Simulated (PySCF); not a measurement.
Series SiXY, Y = methyl, computed as singlets and as triplets. Gas-phase values, no solvent. One relaxed conformer stands for each flexible species; it need not be the lowest. Strings in code marks are SMILES.

The brightest of the four lowest singlets (TDA) from two functionals at the same geometries (PBE0-D3(BJ)/def2-SVP), both in PySCF: PBE-D3(BJ)/def2-TZVP and ωB97X-D3(BJ)/def2-TZVP. Excitations are Tamm–Dancoff values on a coarser integration grid. The basis has no diffuse functions, so Rydberg states are missing or too high. The brightest of the four need not be the same excitation with both functionals, so a difference between the columns can mix a change of state with the shift of one state.

```tsv
species	PBE-D3(BJ)/def2-TZVP (eV)	ωB97X-D3(BJ)/def2-TZVP (eV)
X = H, multiplicity 1 (`C[SiH]` (lower singlet))	5.67	7.39
X = fluoro, multiplicity 1 (`[Si](C)F` (lower singlet))	6.32	7.36
X = hydroxy, multiplicity 1 (`C[Si]O` (lower singlet; C–Si–O–H torsion 0°))	6.09	7.06
X = amino, multiplicity 1 (`C[Si]N` (lower singlet))	5.92	7.02
X = boryl, multiplicity 1 (`B[Si]C` (lower singlet))	2.99	5.54
X = methoxy, multiplicity 1 (`CO[Si]C` (lower singlet; C–O–Si–C torsion 0°))	5.60	6.95
```

Over these rows, drawn at random from the members with no instability flagged (it was tested for open shells, ions and some series alone), PBE minus ωB97X-D3(BJ): mean -1.45 eV, from -2.55 eV to -0.97 eV.
